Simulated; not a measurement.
Two members of one family (AlF3 adduct), computed with an electronic-structure code in the gas phase. The two geometries come from different levels. Binding counts from free atoms in the multiplicity of their measured ground term, without zero-point energy. The structures are stationary points that may keep the symmetry of their start.

First: Al(PH3)F3 (singlet, charge 0, r2SCAN-D4/def2-SVP geometry).

```csv
atom,x (Å),y (Å),z (Å)
Al1,-0.524,-1.290,-0.160
P2,0.411,1.010,0.124
H3,1.810,1.183,-0.009
H4,0.207,1.658,1.366
H5,-0.041,2.026,-0.753
F6,0.336,-2.066,1.035
F7,-0.073,-1.567,-1.738
F8,-2.126,-0.954,0.136
```

```json
{"level": "PBE-D4/def2-SVP", "HOMO (eV)": "-7.99", "LUMO (eV)": "-1.33", "gap (eV)": "6.66", "binding per atom (eV)": "3.71"}
{"level": "PBE-D4/def2-TZVP", "HOMO (eV)": "-8.38", "LUMO (eV)": "-1.69", "gap (eV)": "6.69", "binding per atom (eV)": "3.73"}
{"level": "PBE-D4/def2-TZVPD", "HOMO (eV)": "-8.45", "LUMO (eV)": "-1.76", "gap (eV)": "6.69", "binding per atom (eV)": "3.73"}
{"level": "B97M-V/def2-TZVP", "HOMO (eV)": "-8.85", "LUMO (eV)": "-1.59", "gap (eV)": "7.25", "binding per atom (eV)": "3.72"}
{"level": "B3LYP-D4/def2-TZVP", "HOMO (eV)": "-9.66", "LUMO (eV)": "-0.99", "gap (eV)": "8.67", "binding per atom (eV)": "3.70"}
```

Second: Al(PMe2H)F3 (singlet, charge 0, PBE0-D4/def2-SVP geometry).

Cartesian coordinates in Å:
```
Al 0.833 1.874 -0.668
P 0.491 -0.389 0.128
C -0.472 -0.328 1.672
C -0.538 -1.264 -1.094
H 1.546 -1.292 0.406
H 0.148 0.113 2.465
H -0.830 -1.319 1.983
H -1.322 0.344 1.487
H -1.400 -0.613 -1.307
H 0.035 -1.387 -2.023
H -0.881 -2.243 -0.731
F -0.835 2.096 -0.656
F 1.536 1.723 -2.173
F 1.689 2.684 0.510
```

Q: Estimate the same table for the second.

A: 
| level | HOMO (eV) | LUMO (eV) | gap (eV) | binding per atom (eV) |
| --- | --- | --- | --- | --- |
| PBE-D4/def2-SVP | -7.29 | -0.65 | 6.64 | 4.05 |
| PBE-D4/def2-TZVP | -7.45 | -0.99 | 6.46 | 4.04 |
| PBE-D4/def2-TZVPD | -7.51 | -1.24 | 6.26 | 4.04 |
| B97M-V/def2-TZVP | -7.81 | -0.88 | 6.94 | 4.00 |
| B3LYP-D4/def2-TZVP | -8.62 | -0.36 | 8.26 | 3.99 |

Timing: 20 timed runs behind this (inputs of 8 to 14 atoms) took 0.6 to 34 s of wall time each (median 5.8 s), on 4 threads of Arm Neoverse V2 or Intel Xeon at 2.5 GHz. Of these: PBE-D4/def2-SVP single point (2 runs, 8 to 14 atoms), 0.6 to 2.7 s each; PBE0-D4/def2-TZVP single point (2 runs, 8 to 14 atoms), 1.8 to 9 s each; r2SCAN-D4/def2-SVP relaxation (8 atoms), 9 s; PBE0-D4/def2-SVP relaxation (14 atoms), 29 s. Each time covers all that its run computed. The hosts were shared, and the program was a development build.
